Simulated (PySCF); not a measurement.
**Radial density of Th⁸⁴⁺ (thorium, charge +84)**

UHF, [He] 2s2 2p2, high-spin 3P determinant. Computed with PySCF 2.14 in an uncontracted even-tempered set (15 s from 71 bohr⁻², ratio 2.5; 11 p from 93 bohr⁻², ratio 2.5; 5 d from 340 bohr⁻², ratio 2.7; 4 f from 510 bohr⁻², ratio 2.7), with scalar relativity by spin-free X2C-1e.

```json
{"r (bohr)": "0.0160", "4πr²ρ (e/bohr)": "81.75", "4πr²(ρα − ρβ)": "11.8893"}
{"r (bohr)": "0.0269", "4πr²ρ (e/bohr)": "59.46", "4πr²(ρα − ρβ)": "27.9403"}
{"r (bohr)": "0.0452", "4πr²ρ (e/bohr)": "73.28", "4πr²(ρα − ρβ)": "35.1955"}
{"r (bohr)": "0.0760", "4πr²ρ (e/bohr)": "34.60", "4πr²(ρα − ρβ)": "15.0315"}
{"r (bohr)": "0.128", "4πr²ρ (e/bohr)": "2.261", "4πr²(ρα − ρβ)": "1.0211"}
{"r (bohr)": "0.215", "4πr²ρ (e/bohr)": "0.008040", "4πr²(ρα − ρβ)": "0.0048"}
```

Densities and radii are taken from the X2C orbitals without a picture-change correction, which distorts them close to the nucleus.

Spin-orbit coupling is strong in this species (close to jj coupling), so the high-spin LS determinant is a model state, not a physical level.

Run time: the PySCF run behind this needed 3.7 s (wall time) on one thread of Arm Neoverse N1. The host was shared with other jobs, which can slow a run. Work shared with other runs, such as the integrals, isn't counted.
